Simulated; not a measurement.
## One elementary step

Start structure (C2H4ClI, singlet), relaxed at PBE0-D4/def2-TZVP:

```
8
angstrom
I -2.1677 0.2633 -1.0110
C -0.3985 -0.6056 -0.1819
H -0.7457 -1.2829 0.5977
H 0.0619 -1.1757 -0.9856
C 0.5470 0.4072 0.3997
Cl 1.2812 1.4513 -0.8355
H 1.3693 -0.1136 0.8955
H 0.0526 1.0560 1.1212
```

The step: C₂H₄ClI (ClCCI) → C₂H₃Cl (C=CCl) + HI; bonds formed: I1–H8; bonds broken: I1–C2, C5–H8. Computed with an electronic-structure code (basis: def2-TZVPP and def2-QZVPP); correlated methods freeze the cores. Filled d shells of the heavier atoms are correlated. Core potentials replace the inner electrons of the atoms past krypton. The def2 sets are not built for correlating such inner shells, so the correlated values are less sure here. Extrapolation: Hartree–Fock as exp(−7.88 √X), correlation as X^−2.97. Energies below are by CCSD(T) at an estimated basis limit (MP2 extrapolated from triple and quadruple zeta, plus CCSD(T) − MP2 in triple zeta).

Problem. What are the electronic barrier and the energy of the step, from the start structure to the end structure? (To be estimated.)

Solution. By the calculation: Barrier 63.84 kcal/mol; step energy 21.99 kcal/mol (uphill); reverse barrier, their difference, 41.85 kcal/mol. Barrier and step energy count from the start structure, the reverse barrier from the end structure.

The saddle point: One imaginary mode of 1600i cm⁻¹.
```
 pair  start (Å)  saddle (Å)  end (Å)
I1–H8       3.18        2.10     1.62
I1–C2       2.14        2.98     4.05
C5–H8       1.09        1.27     2.60
```

Zero-point energy (harmonic, PBE0-D4): ZPE is 35.83 kcal/mol at the start and 30.37 kcal/mol at the saddle, so the barrier goes from 63.84 to 58.38 kcal/mol.

First-order rate constant out of the start structure at 698 K by transition-state theory, with harmonic vibrational free energies alone and no tunnelling: ΔA‡ = 57.09 kcal/mol, so k = (kB T/h) exp(−ΔA‡/kB T) ≈ 10^-5 s⁻¹ (an order of magnitude at best: rotation, the number of equivalent paths and anharmonicity are left out).

T1 diagnostic: at most 0.032. The T1 diagnostic is large here, which may signal multireference character or strong orbital relaxation, so CCSD(T) is less sure.

For scale, one of the runs: CCSD(T)/def2-TZVPP, 210 basis functions, launched by `dft run in.yaml --threads 4 --pin off --events-out ev --progress --plain --max-ram 9574MiB`. Hardware: 4 CPU threads of an Intel Xeon 6975P-C, shared host. Wall time 32 s; peak host memory 3.6 GiB.
